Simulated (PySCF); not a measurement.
O₄Re, charge -1, singlet, at a GFN2-xTB geometry (such geometries of metal compounds can be far from the true shape) (core potentials on Re).

PySCF was given this input:
```python
from pyscf import gto, scf, dft

mol = gto.M(
    atom='''
Re   -0.000000   -0.000000   -0.000000
O     1.398159   -0.281745   -0.911876
O     0.426408    0.285156    1.613260
O    -0.812781    1.351124   -0.616115
O    -1.011786   -1.354535   -0.085269
''',
    basis='def2-sv(p)',
    ecp={'Re': 'def2-sv(p)'},
    charge=-1,
    spin=0,
    verbose=3,
)

mf = dft.RKS(mol)
mf.xc = 'pbe0'
mf.kernel()
```

**Question.** Give the total energy at the level PBE0/def2-SV(P) (PySCF).

**Answer.** -378.772859 Ha

**Question.** Predict the HOMO-LUMO gap from PBE0/def2-SV(P).

**Answer.** 7.56 eV

**Question.** What Mulliken (on the basis functions themselves) charges in atom order does PBE0/def2-SV(P) give?

**Answer.** Re1 1.57, O2 -0.64, O3 -0.64, O4 -0.64, O5 -0.64

**Question.** Give the number of basis functions at the level PBE0/def2-SV(P).

**Answer.** 81

**Question.** What is the computed nuclear repulsion energy (PBE0/def2-SV(P))?

**Answer.** 223.5527 Eh

**Question.** Give the HOMO energy at the level PBE0/def2-SV(P).

**Answer.** -3.45 eV
